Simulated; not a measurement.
`O[SiH2][S][GeH3]` + `F[SiH]1CN1` → `F[SiH]1C[N]1[GeH3]` + `O[SiH2]S`  (ligand exchange at a Ge–S bond)

Computed with an electronic-structure code on PBE0-D4/def2-TZVP structures; ΔE is electronic, products minus reactants. CBS: MP2 limit from def2 TZ/QZ plus the TZ coupled-cluster correction, frozen cores. Functionals use def2-TZVPP. B3LYP here is the variant with VWN-RPA as its local correlation; programs differ in this. For Ge outer-core shells are correlated without core-valence functions, which leaves a few kJ/mol of doubt a bond. Scalar relativity is left out up to krypton. One conformer a species, not always the lowest.

(1) Is it downhill or uphill in electronic energy at CCSD(T)/CBS, and by how much? (An estimate is asked.)

(2) What do these levels give: r2SCAN-D4, PBE0-D4, B3LYP-D4, r2SCAN, PBE0, HF/def2-TZVPP, MP2/def2-TZVPP, CCSD/def2-TZVPP, CCSD(T)/def2-TZVPP, HF/CBS(def2), MP2/CBS(def2), CCSD/CBS(def2)? (Best estimate.)

Largest T1 diagnostic among the species: 0.012.

Results:

(1) The program gave: Uphill: ΔE = +22.5 kJ/mol.

(2) The program gave: r2SCAN-D4 26.9, PBE0-D4 29.1, B3LYP-D4 22.1, r2SCAN 27.0, PBE0 28.7, HF/def2-TZVPP 13.6, MP2/def2-TZVPP 18.6, CCSD/def2-TZVPP 16.5, CCSD(T)/def2-TZVPP 17.7, HF/CBS(def2) 12.8, MP2/CBS(def2) 23.3, CCSD/CBS(def2) 21.3 kJ/mol.

In def2-TZVPP, CCSD(T) changes the Hartree–Fock value by +4.1 kJ/mol (the triples alone add +1.2 kJ/mol) and MP2 changes it by +4.9 kJ/mol.

Wall-clock times of runs on species here (7 to 11 atoms): PBE0-D4/def2-TZVPP single point (4 runs), 1.2 to 4.7 s each on 2 to 4 threads; PBE0-D4/def2-TZVP vibrational analysis (2 runs), 79 s to 1.9 min each on 2 threads. They ran on various AMD EPYC and Arm Neoverse processors. The hosts were shared, and the program was a development build.
